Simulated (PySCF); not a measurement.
## Distorted geometries of Gd(HCS2)3

Gd(HCS2)3 (singlet in the valence; each metal's 4f electrons, 7 of them, lie in its core potential, out of spins and levels). PySCF 2.14.0, RKS B3LYP, Gd lcecp-1-SVP with ECP53, S def2-SVP, C def2-SVP, H def2-SVP; non-relativistic Hamiltonian with scalar-relativistic core potentials where named; density fitting; no spin-orbit coupling. Relaxed geometry:

```xyz
13

Gd    0.0000    0.0000    0.0000
S     2.4047   -0.5650    1.4146
S     2.4047    0.5650   -1.4146
C     3.1461    0.0000    0.0000
H     4.2480    0.0000    0.0000
S    -0.7130    2.3651    1.4146
S    -1.6917    1.8000   -1.4147
C    -1.5730    2.7246    0.0000
H    -2.1240    3.6789    0.0000
S    -1.6917   -1.8000    1.4147
S    -0.7131   -2.3651   -1.4146
C    -1.5731   -2.7246    0.0000
H    -2.1240   -3.6789    0.0000
```

Problem. Order these distorted geometries by energy above the relaxed one, lowest first.
A.
```xyz
13

Gd   -0.0173    0.0137    0.0046
S     2.4593   -0.5760    1.3653
S     2.3821    0.5515   -1.4047
C     3.1629   -0.0368    0.0294
H     4.2186    0.0024    0.0296
S    -0.7048    2.3703    1.4420
S    -1.7024    1.7987   -1.3959
C    -1.5784    2.7330   -0.0457
H    -2.1339    3.6522    0.0152
S    -1.6973   -1.7884    1.3976
S    -0.6850   -2.3306   -1.4000
C    -1.5748   -2.7402    0.0067
H    -2.1289   -3.6498   -0.0442
```
B.
```xyz
13

Gd    0.0569    0.1893   -0.0628
S     2.3419   -0.5285    1.2824
S     2.2882    0.4239   -1.4549
C     3.2838   -0.0523    0.1229
H     4.1367   -0.0032    0.1587
S    -0.6945    2.4129    1.3982
S    -1.7465    1.6887   -1.4402
C    -1.5409    2.7674   -0.0871
H    -2.0957    3.7689    0.0284
S    -1.6993   -1.9192    1.5426
S    -0.6938   -2.3754   -1.4451
C    -1.4858   -2.8107    0.0708
H    -2.1510   -3.5619   -0.1139
```
C.
```xyz
13

Gd    0.0289    0.0345   -0.0162
S     2.4437   -0.6217    1.3873
S     2.5231    0.4790   -1.3574
C     3.1767   -0.0093    0.0888
H     4.1861    0.0334   -0.1262
S    -0.7593    2.3474    1.4054
S    -1.6965    1.8423   -1.3364
C    -1.5566    2.7136   -0.0138
H    -2.1388    3.7031   -0.0109
S    -1.6613   -1.7939    1.4475
S    -0.7596   -2.2968   -1.4492
C    -1.6013   -2.6645    0.0324
H    -2.1850   -3.7668   -0.0513
```

Solution. A (0.32 eV), C (1.03 eV), B (3.56 eV).

Problem. Which forces (eV/Å) act in the one that lies 3.56 eV up?

Solution. 
```
Gd   -1.29  -1.72  -0.01
S    -0.60  -1.66   4.37
S     2.87  -0.06   0.94
C   -18.54   0.65  -5.43
H    17.56   1.07   0.34
S    -0.35   0.49  -0.94
S    -0.29   1.66   0.58
C    -0.43  -0.13   1.04
H     0.61  -1.27  -0.86
S     1.00  -0.40  -1.53
S    -0.10   0.24   1.93
C     1.46   4.09  -0.40
H    -1.90  -2.96  -0.02
```
Forces carry noise of the integration grid, about 0.01 to 0.03 eV/Å.

An lcecp potential fixes the number of 4f electrons, so in runs with it no electron can move into or out of that shell.

Cost: 4 timed runs behind this (inputs of 13 atoms) took 14 s to 2.9 min of wall time each, on 4 threads of Arm Neoverse V2. The hosts were shared, so the times are rough.
